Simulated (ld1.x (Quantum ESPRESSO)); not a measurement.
**PBE TM semilocal dataset for lithium (Li), scalar-relativistic all-electron reference.**

Input for ld1.x (Quantum ESPRESSO) 7.5:

```
&input
   title='Li', zed=3., rel=1, dft='PBE', iswitch=3,
   config='[He] 2s1 2p0 3d-2',
   nld=3, rlderiv=4.55, eminld=-2.0, emaxld=5.0, deld=0.02
 /
 &inputp
   pseudotype=1, tm=.true., lloc=0,
   nlcc=.true., rcore=1.95,
   file_pseudopw='Li.pp', file_wfcaegen='ae.wfc', file_wfcncgen='nc.wfc'
 /
3
2P  2  1   0.00   0.00  4.20  4.20  0.0
3D  3  2  -2.00   0.45  3.20  3.20  0.0
2S  1  0   1.00   0.00  2.90  2.90  0.0
 &test
   configts(1)='2s1 2p0'
 /
```

Command:

```bash
ld1.x < Li.in > Li.out
```

Output (shortened: banner, matrices, multipoles, cross overlaps and the repeated all-electron block are left out):

```
Program LD1 v.7.5
     --------------------------- All-electron run ----------------------------

     Li
     scalar relativistic calculation

     atomic number is  3.00
     dft =PBE   lsd =0 sic =0 latt =0  beta=0.20 tr2=1.0E-14
     Exchange-correlation= PBE
                           (   1   4   3   4   0   0   0)
     mesh =1017 r(mesh) =  99.62247 a.u. xmin = -7.00 dx = 0.01250
     1 Ry =  13.60569312 eV, c = 137.03599908

     n l     nl                  e(Ry)          e(Ha)          e(eV)
     1 0     1S 1( 2.00)        -3.8112        -1.9056       -51.8546
     2 0     2S 1( 1.00)        -0.2113        -0.1056        -2.8742
     2 1     2P 1( 0.00)        -0.0801        -0.0401        -1.0900

     final scf error:  3.9E-15 reached in  30 iterations

     Etot =     -14.904546 Ry,      -7.452273 Ha,    -202.786677 eV

     Ekin =      14.808355 Ry,       7.404177 Ha,     201.477929 eV
     Encl =     -34.203215 Ry,     -17.101608 Ha,    -465.358450 eV
     Eh   =       8.064463 Ry,       4.032231 Ha,     109.722603 eV
     Exc  =      -3.574148 Ry,      -1.787074 Ha,     -48.628759 eV

     normalization and overlap integrals

     s(1S/1S) =  1.000000  <r> =   0.5819  <r2> =    0.4657  r(max) =   0.3593
     s(2S/2S) =  1.000000  <r> =   3.9071  <r2> =   18.2004  r(max) =   3.1233
     s(2P/2P) =  1.000000  <r> =   5.0407  <r2> =   31.4579  r(max) =   3.8148

     ------------------------ End of All-electron run ------------------------

     --------------------- Generating NC pseudopotential ---------------------

      Generating local pot.: lloc=0, matching radius rcloc =   2.9000

      Computing core charge for nlcc:

       r > 1.97 : true rho core
       r < 1.97 : rho core = a sin(br)/r    a=   0.04  b=   1.42

      Integrated core pseudo-charge :   0.07

      Wfc   2P  rcut= 4.164  Using Troullier-Martins method

      Wfc   3D  rcut= 3.163  Using Troullier-Martins method

     ------------------- End of pseudopotential generation -------------------

     Computing logarithmic derivative in   4.57294
     Computing logarithmic derivative in   4.57294
     Computing the partial wave expansion
       no projector for channel:   0
     R is outside the sphere for l=    1 j= 0.00
     R is outside the sphere for l=    2 j= 0.00

     ---------------------- Testing the pseudopotential ----------------------

     Li
     scalar relativistic calculation

     atomic number is  3.00   valence charge is  1.00
     dft =PBE   lsd =0 sic =0 latt =0  beta=0.20 tr2=1.0E-14
     mesh =1017 r(mesh) =  99.62247 xmin = -7.00 dx = 0.01250

     n l     nl             e AE (Ry)        e PS (Ry)    De AE-PS (Ry)
     1 0     2S   1( 1.00)       -0.21125       -0.21125        0.00000
     2 1     2P   1( 0.00)       -0.08011       -0.08011        0.00000

     eps = 9.4E-15  iter = 17

     Etot =     -14.904546 Ry,      -7.452273 Ha,    -202.786677 eV
     Etotps =    -0.404289 Ry,      -0.202145 Ha,      -5.500635 eV

     Ekin =       0.137491 Ry,       0.068745 Ha,       1.870660 eV
     Encl =      -0.531083 Ry,      -0.265542 Ha,      -7.225759 eV
     Ehrt =       0.231977 Ry,       0.115988 Ha,       3.156207 eV
     Ecxc =      -0.242674 Ry,      -0.121337 Ha,      -3.301742 eV
     (Ecc =      -0.019776 Ry,      -0.009888 Ha,      -0.269062 eV)

     ---------------------- End of pseudopotential test ----------------------
```

Generation and configuration tests took about 0.52 s on one core of a shared server CPU.

Transferability test of the new file with ld1.x, input:

```
&input
   title='Li', zed=3., rel=1, dft='PBE', iswitch=2,
   config='[He] 2s1 2p0 3d-2'
 /
 &test
   file_pseudo='Li.pp', nconf=3,
   configts(1)='2s1 2p0',
   configts(2)='2s0.5 2p0',
   configts(3)='2s0 2p1'
 /
```

```bash
ld1.x < Li.test.in > Li.test.out
```

Pseudopotential blocks of its output, shortened (energy terms left out):

```
     ---------------------- Testing the pseudopotential ----------------------

     n l     nl             e AE (Ry)        e PS (Ry)    De AE-PS (Ry)
     1 0     2S   1( 1.00)       -0.21125       -0.21125        0.00000
     2 1     2P   1( 0.00)       -0.08011       -0.08011        0.00000

     eps = 9.4E-15  iter = 17

     Etot =     -14.904546 Ry,      -7.452273 Ha,    -202.786677 eV
     Etotps =    -0.404289 Ry,      -0.202145 Ha,      -5.500635 eV

     ---------------------- End of pseudopotential test ----------------------

          ---------------------- Testing the pseudopotential ----------------------

     n l     nl             e AE (Ry)        e PS (Ry)    De AE-PS (Ry)
     1 0     2S   1( 0.50)       -0.39271       -0.39049       -0.00222
     2 1     2P   1( 0.00)       -0.24582       -0.24309       -0.00273

     eps = 7.0E-15  iter =  9

     Etot =     -14.753971 Ry,      -7.376986 Ha,    -200.738002 eV
     Etotps =    -0.254036 Ry,      -0.127018 Ha,      -3.456341 eV
     dEtot_ae =       0.150575 Ry
     dEtot_ps =       0.150253 Ry,   Delta E=       0.000322 Ry

     ---------------------- End of pseudopotential test ----------------------

          ---------------------- Testing the pseudopotential ----------------------

     n l     nl             e AE (Ry)        e PS (Ry)    De AE-PS (Ry)
     1 0     2S   1( 0.00)       -0.24600       -0.24656        0.00056
     2 1     2P   1( 1.00)       -0.11492       -0.11491       -0.00001

     eps = 6.7E-15  iter =  9

     Etot =     -14.773194 Ry,      -7.386597 Ha,    -200.999544 eV
     Etotps =    -0.272599 Ry,      -0.136300 Ha,      -3.708900 eV
     dEtot_ae =       0.131352 Ry
     dEtot_ps =       0.131690 Ry,   Delta E=      -0.000338 Ry

     ---------------------- End of pseudopotential test ----------------------
```
